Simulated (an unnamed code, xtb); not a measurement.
Isomers of C5H5BFP in order of energy

10 gas-phase structures of C5H5BFP, from a drawn sample of its isomers (lower ones may exist). Each was relaxed with GFN2-xTB:

A. `BC1=CP=C(F)C=C1`, a singlet
B. `BC1=PC=CC(F)=C1`, a singlet
C. `BC1=CC=CP=C1F`, a singlet
D. `BC1=C(F)C=PC=C1`, a singlet
E. `BC1=C(F)C=CP=C1`, a singlet
F. `BC1=CC(F)=CP=C1`, a singlet
G. `BC1=PC=C(F)C=C1`, a singlet
H. `BC1=PC(F)=CC=C1`, a singlet
I. `BC1=CC(F)=PC=C1`, a singlet
J. `BC1=PC=CC=C1F`, a singlet

Question: Which do you expect lowest at r2SCAN-D4/def2-SVP, and how would the others follow?

Answer: Calculated order at r2SCAN-D4/def2-SVP: J (0.0), G (0.1), D (1.0), B (2.2), E (3.0), F (3.9), H (5.0), C (6.0), A (6.0), I (6.2) kcal/mol. Less than 1 kcal/mol parts J and G; G and D; B and E; E and F; H and C; C and A; A and I, so the order within those pairs means little.

Energies above the lowest of each column, in kcal/mol; the last columns are at PBE-D3(BJ)/def2-SVP geometries and were run for some of them only (a dash: not run or not comparable):

```csv
structure,GFN2-xTB,HF/STO-3G,r2SCAN-D4/def2-SVP,PBE-D3(BJ)/def2-SVP,CCSD(T)/def2-SVP + ΔMP2/def2-TZVPP
J,0.8,1.3,0.0,0.1,0.7
G,0.7,1.2,0.1,0.0,0.0
D,0.0,0.0,1.0,1.2,1.6
B,1.7,3.3,2.2,1.9,2.0
E,2.0,2.4,3.0,3.1,3.8
F,1.4,3.9,3.9,3.8,3.2
H,3.3,3.5,5.0,–,–
C,3.5,2.9,6.0,–,–
A,3.3,3.1,6.0,–,–
I,2.4,2.8,6.2,–,–
```

CCSD(T)/def2-SVP + ΔMP2/def2-TZVPP puts G lowest of those it was run on, with J within 1 kcal/mol; GFN2-xTB picks D, HF/STO-3G picks D. CCSD(T)/def2-SVP + ΔMP2/def2-TZVPP orders those it was run on as G (0.0), J (0.7), D (1.6), B (2.0), F (3.2), E (3.8) kcal/mol. Less than 1 kcal/mol parts G and J; J and D; D and B; F and E, so the order within those pairs means little. Flexible structures stand in one conformer each, not always the lowest. Frequencies (GFN2-xTB) were run for B, D, E, F, G, J alone. ΔMP2 is the change of the MP2 energy from the smaller to the larger basis.

Over these structures GFN2-xTB departs from r2SCAN-D4/def2-SVP by 1.2 kcal/mol on average once a common shift is removed. The r2SCAN-D4/def2-SVP energy: about 3.3 s on a shared host (unnamed code).

Hardware used for the timed runs behind this: 2 threads of Intel Xeon Platinum 8259CL (Skylake/Cascade Lake). The machines were shared with other jobs. The unnamed code was a development build.
